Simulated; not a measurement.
Bonds to the group Y in Y-Ge(OH)3. Isolated molecules, 0 K electronic values unless said otherwise. Each species was relaxed from one start; no search for lower structures was made at this level. Strings in code marks are SMILES.

The HOMO–LUMO gap from two functionals at the same geometries (B3LYP-D3(BJ)/def2-SVP), both: PBE-D3(BJ)/def2-TZVP and B3LYP-D3(BJ)/def2-TZVP. B3LYP has the VWN-RPA correlation part, as in Gaussian.

| species | PBE-D3(BJ)/def2-TZVP (eV) | B3LYP-D3(BJ)/def2-TZVP (eV) |
|---|---|---|
| Y = methyl (`[CH3][Ge]([OH])([OH])[OH]`) | 6.16 | 8.06 |
| Y = isopropyl | 5.81 | 7.58 |
| Y = n-butyl (`[OH][Ge]([OH])([OH])[CH2]CCC`) | 5.98 | 7.78 |
| Y = tert-butyl (`C[C](C)(C)[Ge]([OH])([OH])[OH]`) | 5.65 | 7.36 |
| Y = vinyl (`C=[CH][Ge]([OH])([OH])[OH]`) | 5.16 | 7.07 |
| Y = allyl (`C=C[CH2][Ge]([OH])([OH])[OH]`) | 5.06 | 6.65 |

Over these rows, drawn at random from the members with no instability flagged (it was tested for open shells, ions and some series alone), PBE minus B3LYP-D3(BJ): mean -1.78 eV, from -1.91 eV to -1.59 eV.
